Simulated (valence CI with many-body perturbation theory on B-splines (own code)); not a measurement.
# Energy levels of Rn72+

Level of theory: valence CI with perturbative core correlation (CI+MBPT): four valence electrons over a frozen Dirac-Fock core [Ne], a basis of 11 s, 11 p, 9 d, 7 f, 5 g, 2 h, 1 i functions for each j, with the one-electron correlation potential Σ1 (screened to all orders), the two-electron term Σ2, the three-electron term Σ3, Breit, model QED; selected single and double excitations, second order for the rest (own B-spline code, finite nucleus).

The last digits are not significant, and no measured levels were compared; by estimate large intervals hold to a few tenths of a per cent, small ones and those within an open d or f shell to about a per cent.

Levels 1 to 45 of 73, with energies above the lowest level, (3s^2 3p1/2^2) J=0. "Leading %" is the weight of the configuration and term that name the level; weights of strongly mixed levels are sums over their largest components and can fall short. In the jj column 3d3/2^4 stands for four electrons in 3d with j = 3/2. Lifetimes count E1, E2, E3, M1 and M2 decay at the calculated energies, and are blank where another channel may lead or the interval is too uncertain; long ones can be off by a factor of two.

| No. | Configuration | Term | J | E (× 10³ cm⁻¹) | Leading % | Second component | g | Lifetime | Leading jj |
| --- | --- | --- | --- | --- | --- | --- | --- | --- | --- |
| 1 | 3s2 3p2 | 3P | 0 | 0.00 | 68 | 32 % 3s2 3p2 1S |  |  | 3s^2 3p1/2^2 (100 %) |
| 2 | 3s2 3p2 | 3P | 1 | 5901.2 | 100 |  | 1.484 | 420 ps | 3s^2 3p1/2 3p3/2 (100 %) |
| 3 | 3s2 3p2 | 1D | 2 | 5988.6 | 65 | 34 % 3s2 3p2 3P | 1.151 | 12.0 ns | 3s^2 3p1/2 3p3/2 (100 %) |
| 4 | 3s 3p3 | 3P° | 2 | 7655.1 | 48 | 25 % 3s 3p3 5S° | 1.497 | 22.6 ps | 3s 3p1/2^2 3p3/2 (97 %) |
| 5 | 3s 3p3 | 3D° | 1 | 7902.6 | 24 | 24 % 3s 3p3 1P° | 1.045 | 425 fs | 3s 3p1/2^2 3p3/2 (77 %) |
| 6 | 3s2 3p 3d | 3F° | 2 | 8048.7 | 74 | 19 % 3s2 3p 3d 1D° | 0.749 | 61.4 ps | 3s^2 3p1/2 3d3/2 (99 %) |
| 7 | 3s2 3p 3d | 3D° | 1 | 8511.5 | 40 | 24 % 3s2 3p 3d 1P° | 0.890 | 56.3 fs | 3s^2 3p1/2 3d3/2 (78 %) |
| 8 | 3s2 3p 3d | 3P° | 2 | 9559.5 | 47 | 34 % 3s2 3p 3d 3D° | 1.275 | 1.42 ps | 3s^2 3p1/2 3d5/2 (98 %) |
| 9 | 3s2 3p 3d | 3F° | 3 | 9577.9 | 48 | 29 % 3s2 3p 3d 1F° | 1.095 | 1.95 ps | 3s^2 3p1/2 3d5/2 (99 %) |
| 10 | 3s 3p2 3d | 3D | 1 | 9846.9 | 47 | 36 % 3s 3p2 3d 5F | 0.455 | 11.5 ps | 3s 3p1/2^2 3d3/2 (100 %) |
| 11 | 3s 3p2 3d | 3D | 2 | 9921.5 | 30 | 16 % 3s 3p2 3d 5F | 1.105 | 11.9 ps | 3s 3p1/2^2 3d3/2 (99 %) |
| 12 | 3s 3p2 3d | 3D | 3 | 11312 | 37 | 18 % 3s 3p2 3d 5D | 1.329 | 1.81 ps | 3s 3p1/2^2 3d5/2 (99 %) |
| 13 | 3s 3p2 3d | 3F | 2 | 11450 | 26 | 21 % 3s 3p2 3d 1D | 1.030 | 1.68 ps | 3s 3p1/2^2 3d5/2 (99 %) |
| 14 | 3s2 3p2 | 3P | 2 | 11963 | 65 | 34 % 3s2 3p2 1D | 1.309 | 81.5 ps | 3s^2 3p3/2^2 (99 %) |
| 15 | 3s2 3p2 | 1S | 0 | 12161 | 67 | 32 % 3s2 3p2 3P |  | 114 ps | 3s^2 3p3/2^2 (99 %) |
| 16 | 3s 3p3 | 3D° | 2 | 13449 | 49 | 45 % 3s 3p3 5S° | 1.523 | 526 fs | 3s 3p1/2 3p3/2^2 (96 %) |
| 17 | 3s 3p3 | 3D° | 3 | 13640 | 95 |  | 1.306 | 743 fs | 3s 3p1/2 3p3/2^2 (95 %) |
| 18 | 3s 3p3 | 3P° | 0 | 13736 | 83 | 17 % 3s2 3p 3d 3P° |  | 436 fs | 3s 3p1/2 3p3/2^2 (83 %) |
| 19 | 3s 3p3 | 1D° | 2 | 13872 | 51 | 15 % 3s2 3p 3d 3D° | 1.088 | 218 fs | 3s 3p1/2 3p3/2^2 (66 %) |
| 20 | 3s 3p3 | 3P° | 1 | 13889 | 29 | 19 % 3s 3p3 3S° | 1.257 | 266 fs | 3s 3p1/2 3p3/2^2 (77 %) |
| 21 | 3s 3p3 | 3P° | 1 | 14010 | 31 | 29 % 3s 3p3 3S° | 1.324 | 82.0 fs | 3s 3p1/2 3p3/2^2 (98 %) |
| 22 | 3s2 3p 3d | 3F° | 3 | 14315 | 47 | 38 % 3s2 3p 3d 1F° | 1.067 | 126 fs | 3s^2 3p3/2 3d3/2 (95 %) |
| 23 | 3s2 3p 3d | 3P° | 1 | 14390 | 42 | 31 % 3s2 3p 3d 3D° | 1.115 | 65.1 fs | 3s^2 3p3/2 3d3/2 (78 %) |
| 24 | 3s2 3p 3d | 3D° | 2 | 14396 | 35 | 24 % 3s 3p3 1D° | 1.052 | 51.9 fs | 3s^2 3p3/2 3d3/2 (63 %) |
| 25 | 3s2 3p 3d | 3P° | 0 | 14398 | 82 | 17 % 3s 3p3 3P° |  | 80.8 fs | 3s^2 3p3/2 3d3/2 (82 %) |
| 26 | 3s2 3p 3d | 3F° | 4 | 15396 | 99 |  | 1.232 | 229 ps | 3s^2 3p3/2 3d5/2 (99 %) |
| 27 | 3s 3p2 3d | 5F | 2 | 15470 | 31 | 14 % 3s 3p2 3d 3P | 1.125 | 1.44 ps | 3s 3p1/2 3p3/2 3d3/2 (80 %) |
| 28 | 3s2 3p 3d | 3P° | 2 | 15500 | 43 | 43 % 3s2 3p 3d 1D° | 1.211 | 2.16 ps | 3s^2 3p3/2 3d5/2 (98 %) |
| 29 | 3s 3p2 3d | 5D | 0 | 15525 | 76 | 14 % 3s 3p2 3d 3P |  | 6.50 ps | 3s 3p1/2 3p3/2 3d3/2 (96 %) |
| 30 | 3s 3p2 3d | 5D | 1 | 15548 | 49 | 23 % 3s 3p2 3d 5F | 1.107 | 4.15 ps | 3s 3p1/2 3p3/2 3d3/2 (100 %) |
| 31 | 3s 3p2 3d | 5F | 3 | 15605 | 41 | 36 % 3s 3p2 3d 3F | 1.114 | 3.75 ps | 3s 3p1/2 3p3/2 3d3/2 (98 %) |
| 32 | 3s2 3p 3d | 3D° | 3 | 15699 | 65 | 32 % 3s2 3p 3d 1F° | 1.205 | 823 fs | 3s^2 3p3/2 3d5/2 (97 %) |
| 33 | 3p4 | 3P | 2 | 15704 | 35 | 18 % 3p4 1D | 1.217 | 249 fs | 3p1/2^2 3p3/2^2 (52 %) |
| 34 | 3s 3p2 3d | 3G | 4 | 15776 | 32 | 20 % 3s 3p2 3d 1G | 1.136 | 16.5 ps | 3s 3p1/2 3p3/2 3d3/2 (98 %) |
| 35 | 3s2 3p 3d | 1P° | 1 | 15806 | 62 | 26 % 3s2 3p 3d 3P° | 1.069 | 1.13 ps | 3s^2 3p3/2 3d5/2 (98 %) |
| 36 | 3p4 | 1S | 0 | 15847 | 44 | 23 % 3p4 3P |  | 208 fs | 3p1/2^2 3p3/2^2 (67 %) |
| 37 | 3s 3p2 3d | 3F | 2 | 15906 | 54 | 9 % 3s 3p2 3d 3P | 0.906 | 217 fs | 3s 3p1/2 3p3/2 3d3/2 (86 %) |
| 38 | 3s 3p2 3d | 3D | 3 | 15983 | 32 | 18 % 3s 3p2 3d 1F | 1.206 | 116 fs | 3s 3p1/2 3p3/2 3d3/2 (98 %) |
| 39 | 3s 3p2 3d | 3P | 1 | 16027 | 29 | 25 % 3s 3p2 3d 5P | 1.608 | 109 fs | 3s 3p1/2 3p3/2 3d3/2 (98 %) |
| 40 | 3s 3p2 3d | 3G | 3 | 16063 | 40 | 20 % 3s 3p2 3d 3F | 0.973 | 105 fs | 3s 3p1/2 3p3/2 3d3/2 (99 %) |
| 41 | 3s 3p2 3d | 3D | 2 | 16070 | 26 | 17 % 3s 3p2 3d 5P | 1.323 | 72.4 fs | 3s 3p1/2 3p3/2 3d3/2 (83 %) |
| 42 | 3s 3p2 3d | 3D | 1 | 16076 | 47 | 15 % 3s 3p2 3d 1P | 0.826 | 91.7 fs | 3s 3p1/2 3p3/2 3d3/2 (99 %) |
| 43 | 3s 3p2 3d | 3F | 2 | 16329 | 22 | 16 % 3s2 3d2 3F | 0.965 | 57.3 fs | 3s 3p1/2 3p3/2 3d3/2 (66 %) |
| 44 | 3s 3p2 3d | 3D | 1 | 16343 | 40 | 23 % 3s 3p2 3d 3P | 0.979 | 52.1 fs | 3s 3p1/2 3p3/2 3d3/2 (98 %) |
| 45 | 3s 3p2 3d | 3P | 0 | 16379 | 43 | 20 % 3s2 3d2 3P |  | 67.2 fs | 3s 3p1/2 3p3/2 3d3/2 (47 %) |

The ionisation energy to 3s2 3p 2P°_1/2 of the next ion comes out as 9609.6 eV (NIST: 9610 ± 70 eV (theoretical)). All 73 levels together are meant to be complete up to 18264 × 10³ cm⁻¹.

The run behind this took 3.4 min on one thread of Arm Neoverse V1. The host was shared with other jobs.
